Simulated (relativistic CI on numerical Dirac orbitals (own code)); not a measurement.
# Energy levels of Fm⁷⁵⁺

These numbers are calculated, not measured: Dirac-Coulomb-Breit CI, orbitals from a KLI potential per configuration, model QED (radiative potential, 1s self-energy scaled to tabulated hydrogen-like ionisation energies), unscaled Slater integrals (own radial code, finite nucleus).

Configurations in the expansion (outside the closed core [Ne]): 3s²3p⁶3d⁷, 3s²3p⁵3d⁸, 3s²3p⁴3d⁹, 3s3p⁶3d⁸, 3p⁶3d⁹, 3s3p⁵3d⁹, 3s²3p⁶3d⁶4s, 3s²3p⁶3d⁶4p, 3s²3p⁴3d⁸4s, 3s²3p⁶3d⁶4d, 3s²3p⁵3d⁷4s, 3s²3p⁶3d⁶4f, 3s²3p⁴3d⁸4p, 3s²3p⁴3d⁸4d, 3s²3p⁵3d⁷4p, 3s²3p⁶3d⁵4s², 3s3p⁵3d⁸4s, 3s²3p⁶3d⁵4s4p, 3s²3p⁵3d⁷4d, 3s3p⁵3d⁸4p, 3s²3p⁵3d⁷4f, 3s²3p⁶3d⁶5s, 3s²3p⁶3d⁵4s4d, 3s3p⁶3d⁷4s, 3s3p⁵3d⁸4d, 3s²3p⁵3d⁶4s², 3s²3p⁶3d⁶5p, 3p⁶3d⁸4s, 3s²3p⁶3d⁶5d, 3s3p⁶3d⁷4p, 3s²3p⁶3d⁶5f, 3p⁶3d⁸4p, 3s3p⁶3d⁶4s², 3s²3p⁵3d⁷5s. Levels of other configurations are missing.

The lowest level is 3s²3p⁶3d⁷ ⁴F9/2, with 52 % of that term; Hund's rules for 3s²3p⁶3d⁷ give ⁴F with J = 9/2, in agreement.

```
No.  Configuration  Term     J  E (10³ cm⁻¹)    %  Next component (%)
  1      3s²3p⁶3d⁷    ⁴F   9/2           0.0   52               41 ²G
  2      3s²3p⁶3d⁷    ²P   3/2         165.4   49               30 ²D
  3      3s²3p⁶3d⁷    ²D   5/2         265.1   53               21 ⁴P
  4      3s²3p⁶3d⁷    ⁴F   7/2        2286.1   80               19 ²G
  5      3s²3p⁶3d⁷    ⁴F   9/2        2348.9   41               38 ²H
  6      3s²3p⁶3d⁷    ⁴P   3/2        2414.4   38               33 ²D
  7      3s²3p⁶3d⁷    ²H  11/2        2441.9  100                    
  8      3s²3p⁶3d⁷    ⁴P   5/2        2443.3   53               26 ²D
  9      3s²3p⁶3d⁷    ²P   1/2        2449.6   52               48 ⁴P
 10      3s²3p⁶3d⁷    ²F   7/2        2550.8   64               33 ²G
 11      3s²3p⁶3d⁷    ²F   5/2        2594.3   56               32 ²D
 12      3s²3p⁶3d⁷    ²D   3/2        2832.2   89                7 ²P
 13      3s²3p⁶3d⁷    ⁴F   5/2        4648.9   71               26 ²D
 14      3s²3p⁶3d⁷    ⁴P   3/2        4708.3   37               36 ⁴F
 15      3s²3p⁶3d⁷    ²H   9/2        4739.3   55               38 ²G
 16      3s²3p⁶3d⁷    ²G   7/2        4770.9   48               35 ²F
 17      3s²3p⁶3d⁷    ⁴P   1/2        4772.4   52               48 ²P
 18      3s²3p⁶3d⁷    ²D   5/2        5089.1   63               24 ²F
 19     3p⁵3d⁸(3F)   ⁴G°  11/2        6458.1   85              15 ²H°
 20     3p⁵3d⁸(1D)   ²D°   5/2        6602.8   55              18 ²F°
 21     3p⁵3d⁸(1D)   ²F°   7/2        6619.8   52              40 ⁴D°
 22     3p⁵3d⁸(3F)   ⁴F°   9/2        6679.7   56              38 ²G°
 23     3p⁵3d⁸(1D)   ²P°   1/2        6836.8   56              28 ²S°
 24     3p⁵3d⁸(3F)   ²F°   7/2        6999.9   44              40 ⁴D°
 25     3p⁵3d⁸(1S)   ²P°   3/2        7020.8   60              14 ⁴D°
 26     3p⁵3d⁸(3F)   ²D°   5/2        7033.7   58              17 ²F°
 27      3s²3p⁶3d⁷    ²D   3/2        7093.0   48               30 ⁴F
 28     3p⁵3d⁸(1S)   ²P°   3/2        7147.9   45              28 ²D°
 29     3p⁵3d⁸(3F)   ⁴G°   9/2        8831.0   63              23 ²G°
 30     3p⁵3d⁸(3F)   ⁴F°   7/2        8898.2   33              29 ⁴D°
 31     3p⁵3d⁸(3P)   ⁴P°   5/2        9040.6   46              22 ⁴D°
 32     3p⁵3d⁸(3F)   ²D°   3/2        9046.9   44              39 ⁴D°
 33     3p⁵3d⁸(3F)   ⁴D°   5/2        9050.2   49              28 ²F°
 34     3p⁵3d⁸(1G)   ²H°  11/2        9059.0   85              15 ⁴G°
 35     3p⁵3d⁸(3P)   ²S°   1/2        9059.3   37              22 ⁴P°
 36     3p⁵3d⁸(1G)   ²G°   7/2        9119.0   48              36 ²F°
 37     3p⁵3d⁸(3P)   ²D°   5/2        9233.9   35              34 ⁴D°
 38     3p⁵3d⁸(1G)   ²G°   7/2        9268.1   37              25 ⁴F°
 39     3p⁵3d⁸(3P)   ⁴S°   3/2        9297.7   40              25 ²P°
 40     3p⁵3d⁸(1G)   ²G°   9/2        9304.7   65              19 ²H°
 41     3p⁵3d⁸(3P)   ²D°   3/2        9419.4   55              16 ⁴P°
 42     3p⁵3d⁸(1G)   ²F°   5/2        9462.4   74              18 ²D°
 43     3p⁵3d⁸(3P)   ²P°   1/2        9484.6   66              25 ⁴D°
 44     3p⁵3d⁸(3F)   ⁴D°   3/2       11366.6   29              27 ⁴F°
 45     3p⁵3d⁸(3F)   ²G°   7/2       11458.4   37              29 ²F°
```

Energies count from the lowest computed level; ° marks odd parity. Percentages are summed over parent terms; the parents shown are those of the largest component, closed shells are left out there.

The mean weight of the leading LS term, summed over parents, in these 45 levels is 55 %, and that of the leading jj configuration (from the same eigenvectors) 100 %, so jj coupling describes them better and the LS labels are nominal.

At this charge energies of transitions that change n are usually good to better than 1 %, and those within a shell (Δn = 0) to a few per cent.

LS names give the leading component of a level, which can be under half, so a name can repeat, a term be missing and a line seem to break the LS rules.

The calculation behind this needed 7.6 s (wall time) on one thread (processor not recorded).
